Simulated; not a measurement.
## Ligand exchange: GaH(CH3)F + C2H9NSi → GaH(CH3)(NH2) + C2H7FSi

Species: GaH(CH3)F, singlet; C2H9NSi `CC[SiH2]N`, singlet; GaH(CH3)(NH2), singlet; C2H7FSi `CC[SiH2]F`, singlet. The partners trade F for NH2: Ga–F and Si–NH2 bonds give way to Ga–NH2 and Si–F.

Shapes, held fixed at every level: PBE0-D4/def2-TZVP. Flexible molecules stand in one conformer, not always the lowest. Programs: an electronic-structure code. Electronic energies: no zero-point or thermal term.

| level | kind | ΔE (kJ/mol) | less CCSD(T)/def2-TZVPP |
| --- | --- | --- | --- |
| SPW92/def2-TZVPP | LDA | -37.8 | +1.9 |
| B3LYP-D4/def2-TZVPP | global hybrid | -34.7 | +5.0 |
| PBE0-D4/def2-TZVPP | global hybrid | -33.2 | +6.5 |
| B2PLYP/def2-TZVPP | double hybrid | -37.0 | +2.7 |
| MP2/def2-SVP | perturbation theory | -30.0 | +9.7 |
| CCSD(T)/def2-SVP | coupled cluster or CI | -30.5 | +9.2 |
| CCSD/def2-SVP | coupled cluster or CI | -29.6 | +10.1 |
| CCSD(T)/def2-TZVPP | coupled cluster or CI | -39.7 | 0.0 |

The highest level, CCSD(T)/def2-TZVPP, gives ΔE = -39.7 kJ/mol; the levels span -39.7 to -29.6. The column of differences is taken from that level and isn't an error. No measured value is set beside it here. Relativity is left out for Ga. Outer-core shells of Ga are correlated, in sets that cover them unevenly.

Run times: 27 timed runs behind this (inputs of 7 to 13 atoms) needed 0.65 s to 2.2 min of wall time each (median 4.3 s), on 2 to 4 threads of AMD EPYC 7R13 or Arm Neoverse V1 (where recorded), plus one NVIDIA H100 GPU for 2 of the runs. Some hosts and some GPUs were shared with other jobs. The program was a development build.
